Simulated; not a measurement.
PBE exchange is replaced step by step with exact exchange (0 % is PBE, 25 % PBE0; no dispersion term), basis def2-SVP. System: NiBr2(CNMe)2 (C₄H₆Br₂N₂Ni). Total charge 0; triplet. Geometry: PBE-D4/def2-SVP, each spin state at its own.

Geometry of the triplet:

```xyz
15

Ni    0.7002   -1.0975   -0.9887
Br    0.1135   -0.8573   -3.2368
Br    2.0972   -2.6112    0.1129
C    -0.9338   -1.2792   -0.1131
N    -1.9758   -1.4731    0.4053
C    -3.2220   -1.7486    1.0018
H    -3.3526   -2.8434    1.1232
H    -4.0464   -1.3601    0.3697
H    -3.2847   -1.2726    2.0017
C     1.3869    0.5706   -0.5245
N     1.8895    1.6100   -0.2813
C     2.5256    2.8397   -0.0205
H     3.5857    2.7960   -0.3437
H     2.4963    3.0670    1.0647
H     2.0205    3.6596   -0.5708
```

A triplet lies near this restricted singlet, and broken spin symmetry wasn't tried.

HOMO and LUMO are taken over both spins.

| exact exchange (%) | HOMO (eV) | LUMO (eV) | gap (eV) | ⟨S²⟩ | singlet − triplet (kJ/mol) |
| --- | --- | --- | --- | --- | --- |
| 5 | -5.12 | -3.70 | 1.41 | 2.008 | -51.1 |
| 10 | -5.39 | -3.40 | 1.99 | 2.009 | -46.0 |
| 15 | -5.66 | -3.07 | 2.60 | 2.010 | -39.2 |
| 50 | -7.51 | -0.62 | 6.88 | 2.011 | 42.9 |

Q: Fit a straight line to the column «singlet − triplet (kJ/mol)» against the share of exact exchange and predict its value at 35 %.

A: With x = exact exchange (%) and y = singlet − triplet (kJ/mol): mean x = 20, mean y = -23.35; Σ(x − x̄)(y − ȳ) = 2710, Σ(x − x̄)² = 1250; slope b = 2.168, intercept a = ȳ − b·x̄ = -66.71. The residuals of the fitted rows reach 5.0. At x = 35 the line gives -66.71 + (2.168 × 35) = 9.2; the run gave 2.8, 6.4 less than the line.

Timing: 10 timed runs behind this (inputs of 15 atoms) needed 11 to 37 s of wall time each (median 17 s), on 2 threads of AMD EPYC 7R13. Launch command: `dft run in.yaml --threads 2 --pin off --events-out ev --progress --plain --max-ram 32768MiB --backend cpu`. The hosts were shared, so the times are rough. The program was a development build.
